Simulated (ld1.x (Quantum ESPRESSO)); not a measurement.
# Scattering properties, PAW potential for plutonium

* Element: Pu (Z = 94)
* Generator: ld1.x (Quantum ESPRESSO) 7.5
* Type: PAW
* Functional: PBEsol
* Relativity: scalar-relativistic
* Frozen core: [Xe] 4f14 5d10
* Valence charge: 16
* Reference configuration: 5f6 6s2 6p6 6d0 7s1.75 7p0 (charge +0.25)
* Partial waves: 6s (bound): rcut 1.80, rcutus 2.20 bohr; 7s (bound): rcut 1.80, rcutus 2.20 bohr; 6p (bound): rcut 2.30, rcutus 2.55 bohr; 7p (bound, empty): rcut 2.30, rcutus 2.55 bohr; 6d (bound, empty): rcut 1.95, rcutus 2.60 bohr; 6d channel at 3.4 Ry: rcut 1.95, rcutus 2.60 bohr; 5f (bound): rcut 1.50, rcutus 1.80 bohr; 5f channel at 1.2 Ry: rcut 1.50, rcutus 1.80 bohr
* Local potential: all-electron potential smoothed inside 2.20 bohr (lloc = -1)
* Core correction: Bessel-smoothed model core inside 1.20 bohr
* Augmentation charge: BESSEL, radius 1.25 bohr

The phase is arctan(r·u′/u) with u = r·R(r), unwrapped; energies in Ry, scanned from -6 to 5 Ry. A pole is an energy at which the radial function vanishes at the test radius. The pseudo phase is shifted by a multiple of π to meet the all-electron one at the reference energy, and phase errors are pseudo minus all-electron; the curves can meet again beyond the range given. Levels narrower than the energy grid can be missing from the lists of poles.

```
channel  radius (bohr)  reference energy (Ry)  poles, all-electron  poles, pseudo  unbroken range about the reference energy with phases within 0.05 rad  phase error 1 Ry above the reference energy (rad)
      s           2.86                  -0.37          -3.63, 3.00          -3.63                                                              below 2.3                                             +0.010
      p           2.86                  -0.14                -1.43          -1.43                                                        the whole range                                             +0.001
      d           2.86                  -0.19                 1.13           1.16                                                              below 2.7                                             +0.005
      f           2.86                  -0.25          -0.12, 4.45    -0.12, 4.46                                                        the whole range                                             +0.000
```

The ghost test of this file was not conclusive. Its overlap operator is not positive definite in a basis up to 400 Ry (lowest eigenvalue s -0.58, d -0.48), so the file is unfit for use: the generalised eigenproblem breaks down once the basis is large enough, and its test numbers describe a broken file.

Phases in the p channel:

| E (Ry) | all-electron | pseudo |
| --- | --- | --- |
| -6.00 | 1.413 | 1.413 |
| -5.74 | 1.408 | 1.409 |
| -5.48 | 1.403 | 1.403 |
| -5.22 | 1.398 | 1.398 |
| -4.96 | 1.391 | 1.392 |
| -4.70 | 1.384 | 1.385 |
| -4.44 | 1.376 | 1.377 |
| -4.18 | 1.367 | 1.367 |
| -3.92 | 1.355 | 1.356 |
| -3.66 | 1.342 | 1.342 |
| -3.40 | 1.324 | 1.324 |
| -3.14 | 1.301 | 1.301 |
| -2.88 | 1.266 | 1.267 |
| -2.62 | 1.210 | 1.210 |
| -2.36 | 1.092 | 1.092 |
| -2.10 | 0.674 | 0.674 |
| -1.84 | -0.979 | -0.979 |
| -1.58 | -1.480 | -1.480 |
| -1.32 | -1.614 | -1.614 |
| -1.06 | -1.683 | -1.683 |
| -0.80 | -1.730 | -1.730 |
| -0.54 | -1.771 | -1.771 |
| -0.28 | -1.811 | -1.811 |
| -0.02 | -1.856 | -1.856 |
| 0.24 | -1.911 | -1.911 |
| 0.50 | -1.984 | -1.984 |
| 0.76 | -2.090 | -2.090 |
| 1.02 | -2.260 | -2.258 |
| 1.28 | -2.561 | -2.552 |
| 1.54 | -3.075 | -3.054 |
| 1.80 | -3.661 | -3.635 |
| 2.06 | -4.048 | -4.026 |
| 2.32 | -4.262 | -4.245 |
| 2.58 | -4.388 | -4.375 |
| 2.84 | -4.471 | -4.458 |
| 3.10 | -4.528 | -4.516 |
| 3.36 | -4.570 | -4.559 |
| 3.62 | -4.604 | -4.593 |
| 3.88 | -4.630 | -4.619 |
| 4.14 | -4.653 | -4.641 |
| 4.40 | -4.672 | -4.660 |
| 4.66 | -4.689 | -4.676 |
| 4.92 | -4.705 | -4.691 |

The calculation behind this needed 4 s of wall time on one thread (processor not recorded).
